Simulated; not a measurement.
Reactions of C$_{4}$H$_{7}$NO, SMILES `COCCC#N`.

Computed with an electronic-structure code on PBE0-D4/def2-TZVP structures; ΔE is electronic, products minus reactants. CBS: MP2 limit from def2 TZ/QZ plus the TZ coupled-cluster correction, frozen cores. This one scheme is used for every species. DFT in def2-TZVPP. B3LYP here is the variant with VWN-RPA as its local correlation; programs differ in this. def2 core potentials past Kr. For Ge, Se, Sn outer-core shells are correlated without core-valence functions, which leaves a few kJ/mol of doubt a bond. Scalar relativity is left out up to krypton. One conformer a species, not always the lowest.

```json
{"reaction": "`COCCC#N` + `C[S][Ge][OH]` → `C[O][Ge][S]C` + `N#CCCO`", "HF/CBS(def2) (kJ/mol)": "13", "B3LYP-D4 (kJ/mol)": "11", "CCSD/CBS(def2) (kJ/mol)": "14", "CCSD(T)/CBS(def2) (kJ/mol)": "13"}
{"reaction": "`COCCC#N` + H₂O → `COCO` + acetonitrile", "HF/CBS(def2) (kJ/mol)": "-8", "B3LYP-D4 (kJ/mol)": "1", "CCSD/CBS(def2) (kJ/mol)": "10", "CCSD(T)/CBS(def2) (kJ/mol)": "11"}
{"reaction": "`COCCC#N` + `[F][SnH3]` → `[CH3][SnH2][F]` + `N#CCCO`", "HF/CBS(def2) (kJ/mol)": "-68", "B3LYP-D4 (kJ/mol)": "-72", "CCSD/CBS(def2) (kJ/mol)": "-84", "CCSD(T)/CBS(def2) (kJ/mol)": "-85"}
{"reaction": "`COCCC#N` + ethanol → `CCOCC#N` + dimethyl ether", "HF/CBS(def2) (kJ/mol)": "47", "B3LYP-D4 (kJ/mol)": "47", "CCSD/CBS(def2) (kJ/mol)": "54", "CCSD(T)/CBS(def2) (kJ/mol)": "54"}
{"reaction": "`COCCC#N` + HCl → `COCCCl` + `C#N`", "HF/CBS(def2) (kJ/mol)": "51", "B3LYP-D4 (kJ/mol)": "52", "CCSD/CBS(def2) (kJ/mol)": "49", "CCSD(T)/CBS(def2) (kJ/mol)": "48"}
{"reaction": "`COCCC#N` + `C#N` → `N#CCCC#N` + CH₃OH", "HF/CBS(def2) (kJ/mol)": "-59", "B3LYP-D4 (kJ/mol)": "-55", "CCSD/CBS(def2) (kJ/mol)": "-58", "CCSD(T)/CBS(def2) (kJ/mol)": "-56"}
{"reaction": "`COCCC#N` + `O=CO` → `COCCOC=O` + `C#N`", "HF/CBS(def2) (kJ/mol)": "66", "B3LYP-D4 (kJ/mol)": "61", "CCSD/CBS(def2) (kJ/mol)": "62", "CCSD(T)/CBS(def2) (kJ/mol)": "60"}
{"reaction": "`COCCC#N` + H₂Se → `COC[SeH]` + acetonitrile", "HF/CBS(def2) (kJ/mol)": "3", "B3LYP-D4 (kJ/mol)": "-9", "CCSD/CBS(def2) (kJ/mol)": "-3", "CCSD(T)/CBS(def2) (kJ/mol)": "-5"}
{"reaction": "`COCCC#N` + `C=CF` → `N#C/C=C/F` + `CCOC`", "HF/CBS(def2) (kJ/mol)": "-7", "B3LYP-D4 (kJ/mol)": "-13", "CCSD/CBS(def2) (kJ/mol)": "-6", "CCSD(T)/CBS(def2) (kJ/mol)": "-7"}
{"reaction": "`COCCC#N` + `C=N` → `C=NC#N` + `CCOC`", "HF/CBS(def2) (kJ/mol)": "25", "B3LYP-D4 (kJ/mol)": "16", "CCSD/CBS(def2) (kJ/mol)": "31", "CCSD(T)/CBS(def2) (kJ/mol)": "28"}
```

Largest T1 diagnostic: 0.016, for `C=NC#N`.

Wall times of runs on species here (2 to 15 atoms): PBE0-D4/def2-TZVPP single point (26 runs), 0.2 to 9 s each on 2 to 4 threads, plus one NVIDIA H100 GPU for 2 of the runs; B3LYP-D4/def2-TZVPP single point (26 runs), 0.25 to 11 s each on 2 to 4 threads, plus one NVIDIA H100 GPU for 2 of the runs; CCSD(T)/def2-TZVPP single point (26 runs), 0.25 s to 3.7 min each on 2 to 4 threads, plus one NVIDIA H100 GPU for 4 of the runs; PBE0-D4/def2-TZVP relaxation (26 runs), 0.65 to 33 s each on 2 to 4 threads, plus one NVIDIA H100 GPU for 3 of the runs; PBE0-D4/def2-TZVP vibrational analysis (19 runs), 0.8 s to 5.2 min each on 2 to 4 threads. They ran on various AMD EPYC, Arm Neoverse and Intel Xeon processors (where recorded). Some hosts and some GPUs were shared, and the program was a development build.
